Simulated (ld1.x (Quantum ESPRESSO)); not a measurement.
Logarithmic derivatives: beryllium, ultrasoft

Be, ultrasoft, made with ld1.x (Quantum ESPRESSO) 7.5 (PBEsol, scalar-relativistic). Core none, reference 1s2 2s1.5 2p0.5. Waves: 1s (bound): rcut 0.70, rcutus 0.90 bohr; 2s (bound): rcut 0.70, rcutus 0.90 bohr; 2p (bound): rcut 2.50, rcutus 3.35 bohr; 2p channel at 1.65 Ry: rcut 2.50, rcutus 3.35 bohr; 3d channel at 0.5 Ry: rcut 2.65, rcutus 2.80 bohr. Local part: all-electron potential smoothed inside 2.05 bohr (lloc = -1). Core correction: none. Augmentation charge: built from norm-conserving waves at rcut, not smoothed further.

The phase is arctan(r·u′/u) with u = r·R(r), unwrapped; energies in Ry, scanned from -10 to 5 Ry. A pole is an energy at which the radial function vanishes at the test radius. The pseudo phase is shifted by a multiple of π to meet the all-electron one at the reference energy, and phase errors are pseudo minus all-electron; the curves can meet again beyond the range given. Levels narrower than the energy grid can be missing from the lists of poles.

| channel | radius (bohr) | reference energy (Ry) | poles, all-electron | poles, pseudo | unbroken range about the reference energy with phases within 0.05 rad | phase error 1 Ry above the reference energy (rad) |
| --- | --- | --- | --- | --- | --- | --- |
| s | 3.65 | -0.43 | -0.15, 2.75 | 0.07, 3.43 | not even at the reference energy | +0.178 |
| p | 3.65 | -0.17 | 0.17, 2.58 | 0.13, 2.32 | not even at the reference energy | +0.190 |
| d | 3.65 | 0.50 | 1.57, 4.91 | 1.53 | not even at the reference energy | -0.013 |

A Bessel basis up to 400 Ry misses an occupied level by 1.72 Ry, so cutoffs and ghosts were not judged. The potential misses its own reference levels by up to 3.7 eV, so it is not fit for use.

Phases in the p channel:

| E (Ry) | all-electron | pseudo |
| --- | --- | --- |
| -10.00 | 1.483 | 1.483 |
| -9.76 | 1.482 | 1.482 |
| -9.52 | 1.481 | 1.481 |
| -9.28 | 1.480 | 1.480 |
| -9.04 | 1.479 | 1.479 |
| -8.80 | 1.478 | 1.477 |
| -8.56 | 1.476 | 1.476 |
| -8.32 | 1.475 | 1.475 |
| -8.08 | 1.473 | 1.473 |
| -7.84 | 1.472 | 1.472 |
| -7.60 | 1.470 | 1.470 |
| -7.36 | 1.468 | 1.468 |
| -7.12 | 1.467 | 1.466 |
| -6.88 | 1.465 | 1.465 |
| -6.64 | 1.463 | 1.463 |
| -6.40 | 1.461 | 1.461 |
| -6.16 | 1.459 | 1.458 |
| -5.92 | 1.456 | 1.456 |
| -5.68 | 1.454 | 1.454 |
| -5.44 | 1.451 | 1.451 |
| -5.20 | 1.448 | 1.448 |
| -4.96 | 1.445 | 1.445 |
| -4.72 | 1.442 | 1.442 |
| -4.48 | 1.438 | 1.438 |
| -4.24 | 1.435 | 1.434 |
| -4.00 | 1.430 | 1.430 |
| -3.76 | 1.426 | 1.425 |
| -3.52 | 1.420 | 1.420 |
| -3.28 | 1.415 | 1.414 |
| -3.04 | 1.408 | 1.408 |
| -2.80 | 1.401 | 1.400 |
| -2.56 | 1.392 | 1.392 |
| -2.32 | 1.382 | 1.381 |
| -2.08 | 1.370 | 1.369 |
| -1.84 | 1.355 | 1.355 |
| -1.60 | 1.337 | 1.336 |
| -1.36 | 1.312 | 1.310 |
| -1.12 | 1.277 | 1.274 |
| -0.88 | 1.221 | 1.213 |
| -0.64 | 1.114 | 1.084 |
| -0.40 | 0.795 | 0.593 |
| -0.16 | -0.753 | -1.107 |
| 0.08 | -1.482 | -1.533 |
| 0.32 | -1.677 | -1.668 |
| 0.56 | -1.814 | -1.754 |
| 0.80 | -2.000 | -1.837 |
| 1.04 | -2.455 | -1.940 |
| 1.28 | -3.636 | -2.106 |
| 1.52 | -4.277 | -2.438 |
| 1.76 | -4.487 | -3.153 |
| 2.00 | -4.588 | -3.924 |
| 2.24 | -4.651 | -4.385 |
| 2.48 | -4.697 | -7.358 |
| 2.72 | -4.735 | -7.567 |
| 2.96 | -4.771 | -7.650 |
| 3.20 | -4.810 | -7.701 |
| 3.44 | -4.857 | -7.737 |
| 3.68 | -4.925 | -7.764 |
| 3.92 | -5.046 | -7.786 |
| 4.16 | -5.347 | -7.804 |
| 4.40 | -6.394 | -7.820 |
| 4.64 | -7.304 | -7.833 |
| 4.88 | -7.561 | -7.846 |

Timing: the calculation behind this took 1 s of wall time on one thread (processor not recorded).
